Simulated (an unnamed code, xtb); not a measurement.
Relative energy of two structures of CH6GeS

We compare I, a singlet given by its coordinates, with II, `C[S][GeH3]`, a singlet. Both are isolated molecules in the gas phase, relaxed with PBE0-D3(BJ)/def2-SVP.

I (Å):

| atom | x (Å) | y (Å) | z (Å) |
| --- | --- | --- | --- |
| C | -0.9141 | 0.8436 | -1.5660 |
| Ge | -0.4624 | 0.6514 | 0.3875 |
| S | -0.0210 | -1.9240 | 0.0549 |
| H | -0.8117 | 1.9192 | -1.7959 |
| H | -0.2521 | 0.2964 | -2.2532 |
| H | -1.9608 | 0.5689 | -1.7681 |
| H | 1.1252 | 0.7059 | 0.1600 |
| H | -1.1480 | -2.4485 | 0.5874 |
| H | 0.6769 | -2.1074 | 1.1972 |

Close contacts (Å): C1–Ge2 2.01, Ge2–S3 2.63, C1–H4 1.10, C1–H5 1.10, C1–H6 1.10, Ge2–H7 1.60, S3–H8 1.35, S3–H9 1.35.

II (Å):

```csv
atom,x (Å),y (Å),z (Å)
C,-1.5951,0.7004,-1.0816
Ge,0.7178,-1.0373,0.0186
S,-1.1509,0.0359,0.5536
H,-0.8232,1.3830,-1.4659
H,-1.7761,-0.1025,-1.8108
H,-2.5268,1.2671,-0.9481
H,1.7520,-0.0485,-0.5557
H,0.4235,-2.1232,-1.0356
H,1.2339,-1.6687,1.3194
```

Estimate which is lower in electronic energy at CCSD(T)/def2-TZVP, and by roughly how much.

The CCSD(T)/def2-TZVP calculation puts structure II lower, by 1.278 eV.

Level by level:

```
               level              geometry  E(II) − E(I) (eV)  departure from the last row (eV)  job, with rough time for the two
            GFN2-xTB              GFN2-xTB              −0.802                            +0.476                      optimisation
           HF/STO-3G              GFN2-xTB              −3.009                            −1.731              single point, 0.32 s
  r2SCAN-D4/def2-SVP              GFN2-xTB              −1.180                            +0.097               single point, 3.3 s
PBE0-D3(BJ)/def2-SVP  PBE0-D3(BJ)/def2-SVP              −1.188                            +0.090                optimisation, 35 s
        HF/def2-TZVP  PBE0-D3(BJ)/def2-SVP              −1.394                            −0.117           part of the CCSD(T) run
       MP2/def2-TZVP  PBE0-D3(BJ)/def2-SVP              −1.352                            −0.074           part of the CCSD(T) run
   CCSD(T)/def2-TZVP  PBE0-D3(BJ)/def2-SVP              −1.278                                                  single point, 63 s
```

None of the levels shown reverses the order. The largest departure from CCSD(T)/def2-TZVP is that of HF/STO-3G, 1.731 eV.

With harmonic frequencies from PBE0-D3(BJ)/def2-SVP (ideal gas, rigid rotor, one conformer each, 298.15 K, 1 atm): the zero-point term adds +0.042 eV; ΔH is −1.262 and ΔG −1.201 eV.

The correlated steps freeze 15 core orbitals; the filled d shell of Ge is correlated, in a basis made for valence electrons. Mirror images aren't counted in ΔG. Programs: unnamed code, xtb 6.7.1; the last row on 2 threads of Arm Neoverse V1 on a shared host.
